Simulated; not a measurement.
Reactions of ClH2InO2 (`[OH][In]([OH])[Cl]`).

Computed with an electronic-structure code on PBE0-D4/def2-TZVP structures; ΔE is electronic, products minus reactants. CBS: MP2 limit from def2 TZ/QZ plus the TZ coupled-cluster correction, frozen cores. DFT in def2-TZVPP. def2 core potentials past Kr. For Br, Ge, In, Y outer-core shells are correlated without core-valence functions, which leaves a few kJ/mol of doubt a bond. Scalar relativity is left out up to krypton. One conformer a species, not always the lowest.

```csv
reaction,CCSD(T)/CBS(def2) (kcal/mol)
`[OH][In]([OH])[Cl]` + `[CH3][Y]([F])[F]` → `[CH3][In]([OH])[Cl]` + `[OH][Y]([F])[F]`,-40.8
`[OH][In]([OH])[Cl]` + `C=C[SiH2]N` → `[OH][InH][OH]` + `C=C[SiH](N)Cl`,-3.7
`[OH][In]([OH])[Cl]` + `[Br][InH2]` → `[OH][In]([Cl])[Br]` + `[OH][InH2]`,?
`[OH][In]([OH])[Cl]` + `[F][Ge]([F])([F])[Br]` → `[OH][In]([Cl])[Br]` + `[OH][Ge]([F])([F])[F]`,-18.1
```

(1) Fill in the missing values. (An estimate is asked.)

Largest T1 diagnostic: 0.017, for `[OH][InH][OH]`.

Results:

(1) Computed: `[OH][In]([OH])[Cl]` + `[Br][InH2]` → `[OH][In]([Cl])[Br]` + `[OH][InH2]`: +0.5 kcal/mol.

Wall-clock times of runs on species here: PBE0-D4/def2-TZVP vibrational analysis (11 runs), 12 s to 5.3 min each. They ran on 2 to 4 threads of various AMD EPYC, Arm Neoverse and Intel Xeon processors (where recorded). Some shared hosts; development build.
